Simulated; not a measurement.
Relaxation of C$_{2}$H$_{5}$BOS (10 atoms, charge 0, multiplicity 1), to a largest force component of 0.015 eV/Å in at most 40 steps.

Level of theory: RHF/def2-SVP.

```xyz
10
Properties=species:S:1:pos:R:3:forces:R:3
C -0.519 -0.350 -1.575 -2.20 1.75 -2.32
C -0.525 -1.009 -0.455 1.50 0.21 -0.06
S 0.995 -1.232 0.407 0.56 -0.14 0.91
B 0.813 0.281 1.515 0.11 0.58 1.83
O 0.263 0.182 2.827 2.04 -0.10 -1.66
H -1.509 -0.164 -2.112 1.65 -0.44 0.65
H 0.357 0.152 -1.990 -0.20 -0.38 0.14
H -1.387 -1.443 -0.067 -1.51 -0.77 0.74
H 1.331 1.362 1.147 -0.77 -0.98 0.28
H 0.995 -0.032 3.432 -1.17 0.26 -0.53
```

Problem. Where does it end, and by what steps?

Solution. The run converged. After 32 steps the energy has fallen by 1.479 eV; H9 moved furthest, 2.39 Å.

| step | energy less start (eV) | largest force component (eV/Å) | accepted |
| --- | --- | --- | --- |
| 0 | 0.0000 | 2.318 | yes |
| 2 | -0.2580 | 2.121 | yes |
| 4 | -0.7664 | 1.498 | yes |
| 6 | -1.1875 | 0.380 | yes |
| 8 | -1.3148 | 0.578 | yes |
| 10 | -1.3961 | 0.139 | yes |
| 12 | -1.4007 | 0.126 | yes |
| 14 | -1.4024 | 0.047 | yes |
| 16 | -1.4110 | 0.266 | yes |
| 18 | -1.4232 | 0.455 | yes |
| 20 | -1.4424 | 0.483 | yes |
| 22 | -1.4676 | 0.125 | yes |
| 24 | -1.4722 | 0.050 | yes |
| 26 | -1.4754 | 0.115 | yes |
| 28 | -1.4779 | 0.038 | yes |
| 30 | -1.4784 | 0.051 | yes |
| 32 | -1.4787 | 0.014 | yes |

```xyz
10
Properties=species:S:1:pos:R:3
C -0.365 -0.697 -1.906
C -0.401 -0.312 -0.643
S 0.948 -0.554 0.481
B 0.335 0.184 2.033
O 1.094 0.192 3.138
H -1.216 -0.526 -2.553
H 0.497 -1.188 -2.339
H -1.274 0.178 -0.232
H -0.757 0.669 2.080
H 1.952 -0.198 3.071
```

Whether the end is a true minimum wasn't checked by a vibrational analysis.

The run took 2.1 min on 1 thread of Intel(R) Xeon(R) Processor @ 2.70GHz, with other jobs on the host, peak memory 0.2 GiB.
